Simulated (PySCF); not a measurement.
PySCF input file for Al(F)2(Cl)(OH2) (AlClF2H2O), SMILES O.[Cl][Al]([F])[F] (of its parts, which are bonded in the computed structure), neutral, multiplicity 1, IEF-PCM-ωB97X/def2-SVP. Coordinates come from a PBE0-D3(BJ)/def2-SVP optimisation.

```python
import numpy as np
from pyscf import gto, scf, dft
from pyscf.solvent import pcm

mol = gto.M(
    atom='''
    Al    0.19654140    0.25050643    0.00000000
    F     0.88346009    0.78821514   -1.42421520
    F     0.88346008    0.78821513    1.42421521
    Cl   -1.85070198   -0.17812629   -0.00000000
    O     1.18605371   -1.43489693   -0.00000001
    H     1.75809212   -1.46856681    0.78204031
    H     1.75809212   -1.46856680   -0.78204033
    ''',
    basis='def2-SVP',
    charge=0,
    spin=0,
    max_memory=1600,
    verbose=3,
)
mf = dft.RKS(mol, xc='wb97x').density_fit(auxbasis='def2-universal-jkfit')
mf.grids.level = 3
mf.conv_tol = 1e-9
mf.max_cycle = 100
mf.kernel()
res = {}
for name, eps in {'water': 78.355, '1-octanol': 9.8629, 'N,N-dimethylformamide': 37.219}.items():
    s = mf.PCM()
    s.with_solvent.method, s.with_solvent.eps, s.with_solvent.lebedev_order = 'IEF-PCM', eps, 29
    s.kernel(mf.make_rdm1())
    res[name] = (s.e_tot, eps, s.dip_moment(), s.mo_energy, s.converged)
    print(f'{name}: electrostatic solvation free energy {(s.e_tot - mf.e_tot) * 627.509474:.3f} kcal/mol')
```

Log of the run:

```
converged SCF energy = -978.501478460556

WARN: PCM is an experimental feature. It is still in testing.
Features and APIs may be changed in the future.

converged SCF energy = -978.527816673725
Dipole moment(X, Y, Z, Debye):  4.41950, -4.01926, -0.00000
water: electrostatic solvation free energy -16.527 kcal/mol

WARN: PCM is an experimental feature. It is still in testing.
Features and APIs may be changed in the future.

converged SCF energy = -978.524474882124
Dipole moment(X, Y, Z, Debye):  4.33620, -3.97658, -0.00000
1-octanol: electrostatic solvation free energy -14.430 kcal/mol

WARN: PCM is an experimental feature. It is still in testing.
Features and APIs may be changed in the future.

converged SCF energy = -978.527264537206
Dipole moment(X, Y, Z, Debye):  4.40565, -4.01233, -0.00000
N,N-dimethylformamide: electrostatic solvation free energy -16.181 kcal/mol
```

Self-consistency was reached.
